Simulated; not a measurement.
The seaborgium ion Sg+, configuration [Rn] 5f14 6d3 7s2.

Calculated with a radial shooting solver on a logarithmic mesh with Libxc functionals: scalar-relativistic Kohn-Sham, r2SCAN, spin-unpolarised, spherical densities, finite nucleus; meta-GGA in the generalised Kohn-Sham scheme; Fermi nuclear charge, rms radius 5.97 fm (estimated from 0.836 A^(1/3) + 0.57 fm).

Energy parts (eV):
part                       energy
total                 -1100949.61
kinetic                1394892.63
electron-nucleus      -2877524.99
Hartree                 398382.62
exchange-correlation    -16699.87

Orbitals (lengths in bohr, moments of r in powers of bohr; <r^-3> diverges for s and p1/2; r(90%) holds 90 % of the orbital's charge):
\begin{tabular}{lrrrrr}
orbital & occ. & eigenvalue (eV) & <r^-3> & r(90%) & <r^2> \\ \hline
1s & 2 & -165879.7 & - & 0.0205 & 0.0001702 \\
2s & 2 & -32929.97 & - & 0.0718 & 0.002492 \\
2p & 6 & -25665.44 & 89280 & 0.0734 & 0.002455 \\
3s & 2 & -8706.110 & - & 0.174 & 0.01607 \\
3p & 6 & -6745.301 & 22980 & 0.189 & 0.01853 \\
3d & 10 & -5407.362 & 2177 & 0.179 & 0.01570 \\
4s & 2 & -2417.961 & - & 0.361 & 0.07220 \\
4p & 6 & -1780.397 & 6507 & 0.402 & 0.08851 \\
4d & 10 & -1268.115 & 577.3 & 0.425 & 0.09557 \\
4f & 14 & -771.4977 & 134.4 & 0.421 & 0.08823 \\
5s & 2 & -594.3579 & - & 0.714 & 0.2880 \\
5p & 6 & -387.5960 & 1742 & 0.822 & 0.3778 \\
5d & 10 & -206.3253 & 133.7 & 0.957 & 0.4970 \\
6s & 2 & -101.5427 & - & 1.53 & 1.311 \\
6p & 6 & -50.5901 & 294.2 & 1.97 & 2.099 \\
5f & 14 & -39.6736 & 19.82 & 1.33 & 0.8780 \\
7s & 2 & -14.3764 & - & 4.03 & 8.736 \\
6d & 3 & -11.8719 & 10.49 & 3.30 & 5.389 \\
\end{tabular}

The highest occupied level is 6d at -11.872 eV. The density falls to 0.001 e/bohr^3 at r = 4.45 bohr.

Cost: the run behind this took 0.13 s of wall time on one thread (processor not recorded).
